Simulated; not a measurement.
Results of a calculation; reference values are marked as such.
Es XXX, configuration [Xe] 4f14 5d2.

Level of theory: scalar-relativistic Kohn-Sham, LDA (Slater exchange, VWN5 correlation), spin-polarised, spherical densities, finite nucleus; open shells are filled with parallel spins first (spin-orbit coupling, left out, can overturn this in heavy ions); Fermi nuclear charge, rms radius 5.85 fm (estimated from 0.836 A^(1/3) + 0.57 fm) (a radial shooting solver on a logarithmic mesh with Libxc functionals).

Energy parts (eV):
| part | energy |
|---|---|
| total | -909682.26 |
| kinetic | 1107054.88 |
| electron-nucleus | -2278434.14 |
| Hartree | 275032.73 |
| exchange-correlation | -13335.74 |

Orbitals (lengths in bohr, moments of r in powers of bohr):
| orbital | occ. | eigenvalue (eV) | <r^4> |
|---|---|---|---|
| 1s up | 1 | -139713.9 | 1.315e-07 |
| 1s down | 1 | -139713.9 | 1.315e-07 |
| 2s up | 1 | -27556.66 | 0.00001731 |
| 2s down | 1 | -27555.96 | 0.00001731 |
| 2p up | 3 | -22425.28 | 0.00001707 |
| 2p down | 3 | -22424.65 | 0.00001707 |
| 3s up | 1 | -7718.438 | 0.0006069 |
| 3s down | 1 | -7718.041 | 0.0006068 |
| 3p up | 3 | -6316.774 | 0.0007670 |
| 3p down | 3 | -6316.359 | 0.0007669 |
| 3d up | 5 | -5235.133 | 0.0005970 |
| 3d down | 5 | -5234.566 | 0.0005970 |
| 4s up | 1 | -2622.124 | 0.01159 |
| 4s down | 1 | -2621.435 | 0.01158 |
| 4p up | 3 | -2161.986 | 0.01655 |
| 4p down | 3 | -2161.280 | 0.01653 |
| 4d up | 5 | -1748.102 | 0.01987 |
| 4d down | 5 | -1747.280 | 0.01983 |
| 4f up | 7 | -1329.552 | 0.01916 |
| 4f down | 7 | -1328.722 | 0.01908 |
| 5s up | 1 | -1160.083 | 0.1547 |
| 5s down | 1 | -1157.042 | 0.1542 |
| 5p up | 3 | -997.0882 | 0.2271 |
| 5p down | 3 | -993.6573 | 0.2267 |
| 5d up | 2 | -836.6745 | 0.3189 |
| 5d down | 0 | -833.1056 | 0.3190 |

The highest occupied level is 5d up at -836.67 eV. Summed over all electrons, <r^2> = 7.921 bohr^2, which gives a Langevin (diamagnetic) susceptibility term of -6.27 x 10^-6 cm^3/mol. The electron density at the nucleus is 1.25e+07 e/bohr^3 (large components only). Spin moment in Bohr magnetons: 2.

Time and hardware: the calculation behind this took 0.31 s (wall time) on one thread (processor not recorded).
